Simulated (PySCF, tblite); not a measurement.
Parent: `[CH3:1][O:2][SiH2:3][C:4]([CH3:5])=[C:6]([F:7])[F:8]` with C1–O2–Si3–C4 180°, O2–Si3–C4–C5 0°, C4H8F2OSi.

Structures optimised with GFN2-xTB, isolated species. One conformer each, not checked by frequencies here.

```tsv
coordinate of the parent	value
C1–O2	1.395 Å
O2–Si3	1.618 Å
Si3–C4	1.883 Å
C4–C5	1.496 Å
C4=C6	1.315 Å
C6–F7	1.338 Å
C6–F8	1.338 Å
C1–O2–Si3	128.0°
O2–Si3–C4	100.8°
Si3–C4–C5	122.3°
Si3–C4–C6	116.7°
C5–C4–C6	121.1°
C4–C6–F7	126.9°
C4–C6–F8	124.7°
F7–C6–F8	108.4°
```

Task: How does the shared frame change in `[CH3:1][C:2]([SiH2:3][O:4][CH:5]=[O:6])=[C:7]([F:8])[F:9]` with C1–C2–Si3–O4 17°, C2–Si3–O4–C5 -74°, Si3–O4–C5–O6 1°, C4H6F2O2Si? Atoms pair as C1 = C5, O2 = O4, Si3 = Si3, C4 = C2, C5 = C1, C6 = C7, F7 = F9, F8 = F8 (parent first).

Result: 
```
   parent   relative  value in the relative  change
    C1–O2      C5–O4                1.311 Å  -0.084
   O2–Si3     O4–Si3                1.670 Å  +0.052
   Si3–C4     Si3–C2                1.890 Å  +0.007
    C4–C5      C2–C1                1.500 Å  +0.004
    C4=C6      C2=C7                1.320 Å  +0.005
    C6–F7      C7–F9                1.331 Å  -0.007
    C6–F8      C7–F8                1.335 Å  -0.003
C1–O2–Si3  C5–O4–Si3                 125.9°    -2.1
O2–Si3–C4  O4–Si3–C2                 108.3°    +7.5
Si3–C4–C5  Si3–C2–C1                 121.3°    -1.0
Si3–C4–C6  Si3–C2–C7                 118.1°    +1.4
 C5–C4–C6   C1–C2–C7                 120.6°    -0.5
 C4–C6–F7   C2–C7–F9                 126.6°    -0.3
 C4–C6–F8   C2–C7–F8                 124.6°    -0.1
 F7–C6–F8   F9–C7–F8                 108.8°    +0.4
```

Of the parent's bonds, C1–O2 changes most (-0.084 Å). Bonds of the relative outside the shared frame: C5=O6 1.193 Å. Point group Cs → C1.

The numbers are calculated, not measured.
